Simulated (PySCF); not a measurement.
Nuclear quadrupole coupling in In(NH2Me)Me3

Species: In(NH2Me)Me3, C4H14InN.
Structure used (PBE0-D3(BJ)/def2-SVP), in Å, numbered top down from 1:
```xyz
20
C4H14InN angstrom
In    -0.1477    0.3188   -0.8233
N     -0.0743    0.0944    1.5811
C      0.5386   -1.1461    2.0426
H     -1.0334    0.1766    1.9160
H      0.4244    0.9072    1.9417
H      0.5632   -1.2449    3.1412
H     -0.0132   -1.9999    1.6251
H      1.5686   -1.2043    1.6637
C      2.0200    0.2695   -1.1131
H      2.2846    0.5808   -2.1360
H      2.4309   -0.7406   -0.9583
H      2.5289    0.9611   -0.4219
C     -1.1888    2.2437   -0.8441
H     -1.3862    2.5592   -1.8809
H     -0.5952    3.0383   -0.3651
H     -2.1620    2.1791   -0.3314
C     -1.3107   -1.4991   -1.1806
H     -2.1668   -1.5682   -0.4896
H     -0.6982   -2.4071   -1.0646
H     -1.7201   -1.5044   -2.2032
```

Field gradients from the PBE0/pcSseg-1 (def2-TZVP on In) density (PySCF, non-relativistic but for the core potentials past Kr), principal values in atomic units, ordered |Vxx| ≤ |Vyy| ≤ |Vzz|:

```csv
atom,Vxx,Vyy,Vzz
N2,0.3600,0.5044,-0.8644
```

Q: Find the asymmetry η = (Vxx − Vyy)/Vzz and the couplings χ = eQV/h (234.96 MHz × Q in barn × V in au), with Q(14N) = 0.02044 b.

A: 
```json
{"atom": "N2", "environment": "nitrogen bonded to C, In and 2 H", "nucleus": "14N", "η": "0.17", "χzz (MHz)": "-4.151", "χxx (MHz)": "1.729", "χyy (MHz)": "2.423"}
```

Q: What is Vzz at N2 in SI units (1 au = 9.71736 × 10²¹ V/m²)?

A: -0.8644 au = -8.400 × 10²¹ V/m².

Q: And the gradient at the other heavy atoms, for which no coupling is worked out here?

A: 
| atom | environment | Vzz (au) | η |
| --- | --- | --- | --- |
| C3 | carbon bonded to N and 3 H | 0.282 | 0.12 |
| C9 | carbon bonded to In and 3 H | -0.093 | 0.12 |
| C13 | carbon bonded to In and 3 H | -0.091 | 0.03 |
| C17 | carbon bonded to In and 3 H | -0.094 | 0.14 |

Q: What couplings would deuterons (Q(2H) = 0.00286 b) have in place of the hydrogens, at this geometry?

A: 
```csv
atom,bonded to,bond length (Å),Vzz (au),η,χzz (kHz)
H4,N2,1.019,0.3783,0.13,254
H5,N2,1.020,0.3776,0.13,254
H6,C3,1.103,0.2818,0.06,189
H7,C3,1.099,0.2853,0.07,192
H8,C3,1.099,0.2853,0.07,192
H10,C9,1.101,0.3045,0.05,205
H11,C9,1.101,0.3046,0.06,205
H12,C9,1.102,0.3041,0.06,204
H14,C13,1.102,0.3045,0.05,205
H15,C13,1.101,0.3048,0.06,205
H16,C13,1.102,0.3042,0.06,204
H18,C17,1.102,0.3040,0.06,204
H19,C17,1.101,0.3046,0.06,205
H20,C17,1.102,0.3044,0.05,205
```

Geometry: PBE0-D3(BJ)/def2-SVP; no solvent, vibrations or thermal averaging. Atoms past krypton carry effective core potentials; spin–orbit coupling is left out. The basis is small and wasn't made for field gradients, so the couplings can be 20 % off.

The run behind these numbers computed NMR shieldings as well. On Arm Neoverse V2, one thread, no GPU, on a shared host, this took 35 s (grids of density and orbitals included) and 1.1 GiB of memory at its peak.
